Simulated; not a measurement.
The numbers below are computed, except where a source is named.
Kinetic energies: the exact non-interacting value of the Kohn-Sham orbitals and orbital-free approximations, as 100 (|E| - |E exact|)/|E exact|, negative where the magnitude is too small. Species: Mc [Rn] 5f14 6d10 7s2 7p3; Kr [Kr]; Pd [Kr] 4d10; Cs [Xe] 6s1; B3+ [He]. Level of theory: non-relativistic Kohn-Sham, exchange-only B88, spin-polarised, spherical densities, point nucleus (a radial shooting solver on a logarithmic mesh with Libxc functionals). Every spin shell is full or empty, so the densities are truly spherical. Functionals are evaluated on that one density, not self-consistently.

functional            Mc       Kr       Pd       Cs      B3+
exact (hartree)  43584.2  2752.10  4938.02  7553.92  21.9700
Thomas-Fermi       -4.10    -5.87    -5.43    -5.17    -9.17
von Weizsacker    -68.68   -53.66   -57.30   -59.72    0.00
TF + vW           +27.22   +40.46   +37.28   +35.11   +90.83
TF + vW/9          -0.62    -0.73    -0.68    -0.69    +1.95
LC94               +0.04    +0.04    +0.07    +0.04    +1.51
revAPBEK           +0.16    +0.33    +0.31    +0.26    +2.27
Perdew 92          -0.62    -0.72    -0.67    -0.69    +1.97
Thakkar            -0.88    -0.48    -0.54    -0.63    +1.74
Pearson            -0.74    -1.06    -0.95    -0.91    -3.02
LKT               +13.89   +21.77   +19.80   +18.47   +61.49
PG1               +10.79   +17.19   +15.58   +14.48   +54.04
DePristo-Kress     -0.21    -0.08    -0.08    -0.13    +2.00
Ernzerhof          -0.45    -0.39    -0.39    -0.43    +5.65

Time and hardware: 5 timed runs behind this took 0.1 to 0.53 s of wall time each (median 0.3 s), on one thread (processor not recorded).
